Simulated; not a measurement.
Kinetic energies: the exact non-interacting value of the Kohn-Sham orbitals and orbital-free approximations, as 100 (|E| - |E exact|)/|E exact|, negative where the magnitude is too small. Species: Po4+ [Hg]; S4+ [Ne] 3s2; Hg+ [Xe] 4f14 5d10 6s1; Ca+ [Ar] 4s1; Ra+ [Rn] 7s1. All-electron calculation, non-relativistic Kohn-Sham, exchange-only B88, spin-polarised, spherical densities, point nucleus. Program: a radial shooting solver on a logarithmic mesh with Libxc functionals. Every spin shell is full or empty, so the densities are truly spherical. Functionals are evaluated on that one density, not self-consistently.

| functional | Po4+ | S4+ | Hg+ | Ca+ | Ra+ |
|---|---|---|---|---|---|
| exact (hartree) | 20673.6 | 393.371 | 18409.0 | 676.558 | 23094.2 |
| Thomas-Fermi | -4.53 | -7.33 | -4.62 | -6.95 | -4.46 |
| TF + vW | +30.30 | +54.31 | +30.78 | +49.73 | +29.82 |
| TF + vW/9 | -0.66 | -0.48 | -0.69 | -0.65 | -0.65 |
| TF + vW/5 | +2.43 | +4.99 | +2.46 | +4.39 | +2.39 |
| LC94 | +0.03 | +0.20 | +0.01 | +0.08 | +0.04 |
| revAPBEK | +0.19 | +0.69 | +0.18 | +0.51 | +0.19 |
| Perdew 92 | -0.66 | -0.47 | -0.68 | -0.64 | -0.65 |
| Thakkar | -0.78 | 0.00 | -0.78 | -0.21 | -0.79 |
| Pearson | -0.81 | -1.58 | -0.84 | -1.41 | -0.79 |
| LKT | +15.64 | +31.25 | +15.91 | +27.94 | +15.36 |
| PG1 | +12.18 | +25.36 | +12.40 | +22.44 | +11.96 |
| Ernzerhof | -0.46 | +0.17 | -0.48 | -0.12 | -0.45 |

Cost: 5 timed runs behind this needed 0.16 to 0.46 s of wall time each (median 0.4 s), on one thread (processor not recorded).
